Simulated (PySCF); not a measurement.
# Peak assignment

Atoms are numbered as in `[NH2:1][CH2:2][c:3]1[cH:4][cH:5][cH:6][cH:7][cH:8]1`; H(Xn) means a hydrogen on atom n.

[PySCF 2.14.0 with density-fitted response routines: geometry from PBE0-D3(BJ)/def2-TZVP; B97-2/pcSseg-2 with gauge-including orbitals; non-relativistic Hamiltonian; single conformer; isolated molecule; fast rotation and ring inversion assumed for equivalent nuclei]

Referencing at the same level of theory: TMS for $^{13}$C (σref 185.38), $^{1}$H (σref 31.64).

**Question.** Assign these signals to the numbered atoms. $^{13}$C{$^{1}$H} NMR (computed): δ 155.8 (C), 135.9 (CH), 134.1 (CH), 133.2 (CH), 54.6 (CH2).

**Answer.** 
```tsv
δ (ppm)	atoms	environment	reason
155.8	C3	substituted aromatic carbon	–
135.9	C5/C7	aromatic CH	the aromatic region
134.1	C4/C8	aromatic CH	–
133.2	C6	aromatic CH	–
54.6	C2	sp3 CH2 bonded to N, on an aromatic ring	deshielded by the electronegative neighbour
```

C5/C7 and C4/C8; C4/C8 and C6 lie closer than the usual error of such a calculation, so a measured spectrum could show them in the other order.

**Question.** Assign these signals to the numbered atoms. $^{1}$H NMR (400 MHz, computed): δ 7.61 (m, 2H), 7.51 (m, 1H), 7.48 (m, 2H), 3.68 (s, 2H), 0.67 (br s, 2H).

**Answer.** 
| δ (ppm) | atoms | environment | reason |
| --- | --- | --- | --- |
| 7.61 | H(C5)/H(C7) | hydrogen on an aromatic CH | ring-current deshielding |
| 7.51 | H(C6) | hydrogen on an aromatic CH | – |
| 7.48 | H(C4)/H(C8) | hydrogen on an aromatic CH | – |
| 3.68 | H(C2) | hydrogen on an sp3 CH2 bonded to N, on an aromatic ring | its carbon carries N, which withdraws density |
| 0.67 | H(N1) | hydrogen on an amine nitrogen | exchangeable; this is the value without hydrogen bonding to other molecules |

H(C5)/H(C7) and H(C6); H(C6) and H(C4)/H(C8) lie closer than the usual error of such a calculation, so a measured spectrum could show them in the other order.

Exchangeable OH/NH protons stand at their gas-phase positions; hydrogen bonding in a real sample shifts them, mostly to higher δ. Shifts are as computed. Against solution values, carbons near 30 ppm lie about +3 ppm off and those near 130 ppm about +7 ppm. Of 1211 compounds with measured shifts, 218 miss one by over three times the rms of a fit or turn the order of signals round; such compounds aren't used in these exercises. No couplings were computed; multiplicities are counted from neighbouring protons, with m where these are inequivalent, close in shift, in a saturated or five-membered ring or joined by F or P, and br s for small geminal =CH2 splittings.

Run time: the B97-2/pcSseg-2 NMR shielding run behind this (17 atoms in its input) needed 81 s of wall time on 2 threads of Intel Xeon at 2.7 GHz, with a peak memory of 2.8 GiB. The host was shared, so the time is rough.
